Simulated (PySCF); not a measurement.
All values below come from PySCF 2.14.0 with M06-2X/def2-TZVP // PBE0-D3(BJ)/def2-SVP. Isolated molecules, 0 K electronic values unless said otherwise. Delta-SCF ions had no search for a lower state. Excitations are Tamm–Dancoff values on a coarser integration grid. The basis has no diffuse functions, so Rydberg states are missing or too high.

Reference species: [Al(CH3)3(NH3)] (neutral, multiplicity 1).

The vertical ionisation energy (Delta-SCF) comes out as 8.96 eV and the S1 oscillator strength is 0.021. The T1 excitation (TDA) is 5.99 eV.

Changed species: [Al(CH3)3(N(CH3)3)] (adduct with N(CH3)3; the reference has adduct with NH3).

**Question.** Predict the effect on the vertical ionisation energy (Delta-SCF), S1 oscillator strength and T1 excitation (TDA).

**Answer.** the vertical ionisation energy (Delta-SCF) falls by 0.10 eV, to 8.86 eV; the S1 oscillator strength increases by 0.060, to 0.081; the T1 excitation (TDA) rises by 0.62 eV, to 6.61 eV.
